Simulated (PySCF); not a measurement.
The aim was a calculation of C₃F₅, doublet, geometry from GFN2-xTB with M06/6-31G (PySCF).

PySCF was given this input:
```python
from pyscf import gto, scf, dft

mol = gto.M(
    atom='''
F 
C  1 1.317350
F  2 1.320463 1 112.550068
C  2 1.380407 1 123.760581 3 180.000000
F  4 1.342297 2 116.753393 1 0.000000
C  4 1.380407 5 116.753392 2 180.000000
F  6 1.320463 6 123.689351 5 -180.000000
F  6 1.317350 7 112.550068 4 180.000000
''',
    basis='6-31g',
    charge=0,
    spin=1,
    verbose=4,
)

mf = dft.UKS(mol)
mf.xc = 'm06'
mf.kernel()
```

Output, abridged:

```
SCF conv_tol_grad = None
SCF max_cycles = 50
direct_scf = True
direct_scf_tol = 1e-13
number electrons alpha = 32  beta = 31
XC library pyscf.dft.libxc version 7.1.2
    S. Lehtola, C. Steigemann, M. J. T. Oliveira, and M. A. L. Marques,  SoftwareX 7, 1–5 (2018)
XC functionals = m06
    Y. Zhao and D. G. Truhlar,  Theor. Chem. Acc. 120, 215 (2008)
    Y. Zhao and D. G. Truhlar,  Theor. Chem. Acc. 120, 215 (2008)
radial grids:
    Treutler-Ahlrichs [JCP 102, 346 (1995); DOI:10.1063/1.469408] (M4) radial grids

becke partition: Becke, JCP 88, 2547 (1988); DOI:10.1063/1.454033
pruning grids: <function nwchem_prune>
grids dens level: 3
symmetrized grids: False
atomic radii adjust function: <function treutler_atomic_radii_adjust>
small_rho_cutoff = 0
Set gradient conv threshold to 3.16228e-05
site-packages/pyscf/lib/linalg_helper.py:1407: UserWarning: site-packages/pyscf/scf/addons.py:379: matrix a is not strictly positive definite
  warnings.warn('%s:%s: matrix a is not strictly positive definite' %
Traceback (most recent call last):
  File "site-packages/pyscf/lib/linalg_helper.py", line 1401, in cho_solve
  File "site-packages/scipy/linalg/_basic.py", line 300, in solve
  File "site-packages/scipy/linalg/_basic.py", line 84, in _format_emit_errors_warnings
numpy.linalg.LinAlgError: A singular matrix detected: slice(s) [0] are singular.

During handling of the above exception, another exception occurred:

Traceback (most recent call last):
  File "input.py", line 22, in <module>
  File "<string>", line 2, in kernel
  File "site-packages/pyscf/scf/hf.py", line 2099, in scf
  File "site-packages/pyscf/scf/hf.py", line 127, in kernel
  File "site-packages/pyscf/scf/uhf.py", line 931, in get_init_guess
  File "site-packages/pyscf/scf/hf.py", line 2047, in get_init_guess
  File "site-packages/pyscf/scf/uhf.py", line 944, in init_guess_by_minao
  File "site-packages/pyscf/scf/hf.py", line 483, in init_guess_by_minao
  File "site-packages/pyscf/scf/addons.py", line 379, in project_mo_nr2nr
  File "site-packages/pyscf/lib/linalg_helper.py", line 1409, in cho_solve
  File "site-packages/scipy/linalg/_basic.py", line 300, in solve
  File "site-packages/scipy/linalg/_basic.py", line 84, in _format_emit_errors_warnings
numpy.linalg.LinAlgError: A singular matrix detected: slice(s) [0] are singular.
```

Q: What went wrong, and how is it mended?

A: Row 7 names one atom for both the bond and the angle. The program stops before any SCF cycle: `numpy.linalg.LinAlgError: A singular matrix detected: slice(s) [0] are singular.`. Mend: name two different atoms.
```diff
 C  4 1.380407 5 116.753392 2 180.000000
-F  6 1.320463 6 123.689351 5 -180.000000
+F  6 1.320463 4 123.689351 5 -180.000000
 F  6 1.317350 7 112.550068 4 180.000000
```
The mended run converges to -613.03075 Eh.
